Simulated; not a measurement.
A set of 12 reactions (ligand exchange), with CCSD(T)/CBS values in kJ/mol:

```
                                                                     reaction      ΔE
           `[CH3][Sn]([F])([F])[C]#N` + HI → `[CH3][Sn]([F])([F])[I]` + `C#N`  -103.7
                          `FC#[C][AlH2]` + `C=C=N` → `C=C=[N][AlH2]` + `C#CF`   -46.8
                `[OH][GaH][Br]` + `[NH2][InH2]` → `[OH][GaH][NH][InH2]` + HBr    75.3
`B[SiH2][CH2][AlH][CH3]` + `O[SiH2]F` → `B[SiH2]O[SiH2]F` + `[CH3][AlH][CH3]`   -90.3
                                `CS[SiH2]BO` + `N#CO` → `N#COBO` + `CS[SiH3]`  -151.8
          `[AlH2][CH2][GaH2]` + `F/C=C\S` → `F/C=C/[S][AlH2]` + `[CH3][GaH2]`   -81.1
     `CC(=O)O[SiH3]` + `[NH2][SnH2][OH]` → `[OH][SnH2][NH][SiH3]` + `CC(=O)O`    15.1
                                      `CS[SiH2]BO` + H₂S → `CS[SiH2]S` + `BO`   -91.1
                                   `C[Se]P` + `OB(F)F` → `FB(F)OP` + `C[SeH]`    51.8
   `C=C(F)[SiH2][O][AlH2]` + `N=C(N)O` → `N=C(O)[NH][AlH2]` + `C=C(F)[SiH2]O`    75.4
             `N[SiH](F)CO` + `N[SiH](O)F` → `N[Si@@H](F)O[Si@@H](N)F` + CH₃OH  -142.1
            `[CH3][Al]([GaH2])[Br]` + NH₃ → `[CH3][Al]([NH2])[Br]` + `[GaH3]`   -66.3
```

Gas-phase electronic energies from the program, PBE0-D4/def2-TZVP geometries. CBS: MP2 limit from def2 TZ/QZ plus the TZ coupled-cluster correction, frozen cores. This one scheme is used for every species. Double bonds are as drawn, so ΔE can hold a change between cis and trans. DFT in def2-TZVPP. B3LYP here is the variant with VWN-RPA as its local correlation; programs differ in this. def2 core potentials past Kr. For Br, Ga, I, In, Se, Sn outer-core shells are correlated without core-valence functions, which leaves a few kJ/mol of doubt a bond. Scalar relativity is left out up to krypton. Each species was taken in one conformer, which may not be the lowest. Close contacts that the SMILES don't draw, and that count in the energies: Al···F 2.08 Å in `C=C(F)[SiH2][O][AlH2]`.

Q: Give the mean, mean absolute and largest difference (level minus CCSD(T)/CBS, kJ/mol) for: PBE-D4, r2SCAN-D4, PBE0-D4, B3LYP-D4, ωB97M-V, B2PLYP, PBE, MP2/def2-TZVPP, SCS-MP2/def2-TZVPP, HF/def2-QZVPP, SCS-MP2/def2-QZVPP, HF/CBS(def2), MP2/CBS(def2), CCSD/CBS(def2). (Best estimate.)

A: Computed: 
```tsv
level	mean	mean absolute	largest
PBE-D4	5.9	8.8	16.2
r2SCAN-D4	0.9	2.9	11.7
PBE0-D4	3.3	6.3	13.4
B3LYP-D4	-0.8	3.5	9.5
ωB97M-V	-0.2	4.2	11.6
B2PLYP	-2.0	4.8	-10.4
PBE	5.6	8.4	17.3
MP2/def2-TZVPP	-2.5	4.4	-10.4
SCS-MP2/def2-TZVPP	-2.9	5.0	12.3
HF/def2-QZVPP	-8.9	15.6	-41.1
SCS-MP2/def2-QZVPP	-3.7	4.4	-10.4
HF/CBS(def2)	-9.1	15.7	-41.4
MP2/CBS(def2)	-3.4	4.8	-11.5
CCSD/CBS(def2)	-1.1	2.1	-6.3
```

The largest T1 diagnostic in the set is 0.016, for `[NH2][InH2]` (customary mark 0.02).

CCSD(T)/CBS is a level of theory with its own doubt, and the functionals carry their triple-zeta basis error, so these figures describe this set and don't rank the functionals.

Wall times of runs on species here (2 to 15 atoms): PBE-D4/def2-TZVPP single point (47 runs), 0.2 to 12 s each on 2 to 4 threads; B3LYP-D4/def2-TZVPP single point (47 runs), 0.25 to 28 s each on 2 to 4 threads; B97M-V/def2-TZVPP single point (39 runs), 0.55 to 33 s each on 2 to 4 threads; MP2/def2-QZVPP single point (34 runs), 3.2 to 58 s each on 2 to 4 threads, plus one NVIDIA H100 GPU for 3 of the runs; PBE0-D4/def2-TZVP relaxation (47 runs), 0.6 to 88 s each on 2 to 4 threads, plus one NVIDIA H100 GPU for 3 of the runs; PBE0-D4/def2-TZVP vibrational analysis (38 runs), 2.9 s to 3 min each on 2 to 4 threads, plus one NVIDIA H100 GPU for 2 of the runs. They ran on various AMD EPYC, Arm Neoverse and Intel Xeon processors (where recorded). Some hosts and some GPUs were shared, and the program was a development build.
